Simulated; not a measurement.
Reactions of `C=C[SiH2]I`.

Program: an electronic-structure code. Geometries: PBE0-D4/def2-TZVP. ΔE: electronic, gas phase. CCSD(T)/CBS is the MP2 limit (def2-TZVPP, def2-QZVPP) plus CCSD(T) − MP2 in def2-TZVPP, frozen cores. This one scheme is used for every species. Elements past krypton have def2 core potentials. For I outer-core shells are correlated without core-valence functions, which leaves a few kJ/mol of doubt a bond. One conformer a species, not always the lowest.

Question: Order these by ΔE at CCSD(T)/CBS, lowest first. (Estimate.)
A. `C=C[SiH2]I` + `CS[SiH](Cl)Cl` → `CS[SiH2]I` + `C=C[SiH](Cl)Cl`
B. `C=C[SiH2]I` + `O[SiH3]` → `C=C[SiH2]O[SiH3]` + HI
C. `C=C[SiH2]I` + `C[SiH](O)F` → `O[SiH](F)[SiH2]I` + `C=CC`
D. `C=C[SiH2]I` + H₂O → `O[SiH2]I` + `C=C`
E. `C=C[SiH2]I` + `O=CC[SiH3]` → `[SiH3][SiH2]I` + `C=CCC=O`

Answer: D (-85.8 kJ/mol), B (-19.2 kJ/mol), A (-3.6 kJ/mol), E (+29.8 kJ/mol), C (+52.9 kJ/mol).

Largest T1 diagnostic: 0.014, for `O=CC[SiH3]`.

Wall-clock times of runs on species here: PBE0-D4/def2-TZVP vibrational analysis (15 runs), 0.8 s to 8.4 min each. They ran on 2 to 4 threads of various AMD EPYC and Arm Neoverse processors (where recorded). Some shared hosts; development build.
